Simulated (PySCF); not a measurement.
Isomers of C9H10O, from PBE0-D3(BJ)/def2-SVP geometry optimisation, gas phase (PySCF). One conformer each, no zero-point energy, no frequencies.

**Question.** Which is lower in electronic energy at this level?
A. `[CH3:1][O:2][c:3]1[cH:4][cH:5][cH:6][c:7]2[c:8]1[CH2:9][CH2:10]2` with C1–O2–C3–C4 0°: A = 2287, B = 1182, C = 791.1 MHz, dipole 1.01 D
B. `[CH3:1][CH2:2][c:3]1[cH:4][cH:5][c:6]([CH:7]=[O:8])[cH:9][cH:10]1` with C1–C2–C3–C4 -84°, C5–C6–C7–O8 1°: A = 3965, B = 689.6, C = 622.2 MHz, dipole 3.73 D

**Answer.** B. That is 4-ethylbenzaldehyde (`CCc1ccc(C=O)cc1`), 28.5 kcal/mol below the other.

```csv
SMILES,mapped SMILES,E (Eh),relative (kcal/mol),relative (kJ/mol),dipole (D)
CCc1ccc(C=O)cc1,[CH3:1][CH2:2][c:3]1[cH:4][cH:5][c:6]([CH:7]=[O:8])[cH:9][cH:10]1,-423.41938,0.0,0.0,3.73
COc1cccc2c1CC2,[CH3:1][O:2][c:3]1[cH:4][cH:5][cH:6][c:7]2[c:8]1[CH2:9][CH2:10]2,-423.37398,28.5,119.2,1.01
```

As drawn, the lower has a C=O bond, which the higher lacks; the higher has a four-membered ring, which the lower lacks.

Cost: of two timed runs behind this (PBE0-D3(BJ)/def2-SVP geometry optimisation; inputs of 20 atoms), the shorter took 95 s of wall time and the longer 2.9 min, on one thread of Intel Xeon Platinum 8559C (where recorded). Some hosts were shared, so the times are rough.
